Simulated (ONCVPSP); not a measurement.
**U, ONCV: configuration errors across variants**

```
Element                 : uranium (U)
Generator               : ONCVPSP 4.0.1
Type                    : optimised norm-conserving Vanderbilt (ONCV)
Functional              : PBE
Relativity              : scalar-relativistic
Frozen core             : [Xe] 4f14 5d10
Valence charge          : 14
Reference configuration : 5f3 6s2 6p6 6d1 7s2
Partial waves           : 6s+7s: rc 2.50 bohr, ncon 4, nbas 8, qcut 3.6 1/bohr, 2 projectors; 6p: rc 2.85 bohr, ncon 4, nbas 8, qcut 5.1 1/bohr, 2 projectors, debl 3.2 Ha; 6d: rc 3.45 bohr, ncon 4, nbas 8, qcut 5.5 1/bohr, 2 projectors, debl 1.5 Ha; 5f: rc 1.75 bohr, ncon 3, nbas 8, qcut 11.6 1/bohr, 2 projectors, debl 0.9 Ha
Local potential         : polynomial inside 1.30 bohr (lpopt 1, dvloc0 0 Ha)
Core correction         : Teter function, fcfact 6, rcfact 1.6
```

All-electron excitation energies from the reference (eV): (1) 5f3 6s2 6p6 6d1 7s1 6.706; (2) 5f3 6s2 6p6 6d1 7s0 18.754; (3) 5f3 6s2 6p6 6d1.5 7s1.5 0.971.

2 further variants failed, have other tests or another functional or relativity, and are left out.

A true bound ghost makes a file unfit for plane-wave use even where its test errors are small: the radial tests pick states by their node count and pass the ghost by.

Errors AE − PS in meV (a dash: test not solved or not reliable):

| change | (1) | (2) | (3) | bound ghosts | GHOST(+) flags above zero |
| --- | --- | --- | --- | --- | --- |
| base | -7.2 | -34 | -4.8 | s | p, d |
| core correction Teter function, fcfact 6, rcfact 1.82 | -17 | -108 | -6.3 | s | p, d |
| f: ncon 4, nbas 9 | -7.2 | -34 | -4.8 | s | p, d |
| s: qcut 2.3; p: qcut 3.2; d: qcut 3.5; f: qcut 7.4 | -7.4 | -35 | -4.4 | s | p, d |
| s: rc 1.74 | -6.3 | -29 | -4.0 | none | s, p, d |

(1) Give the same row for: p: nproj 1.

Results:

(1) -7.1, -33, -4.6; bound ghosts: s, p; GHOST(+) flags above zero: d.

Timing: 6 timed runs behind this took 6 to 6.9 s of wall time each (median 6.4 s), on one thread (processor not recorded).
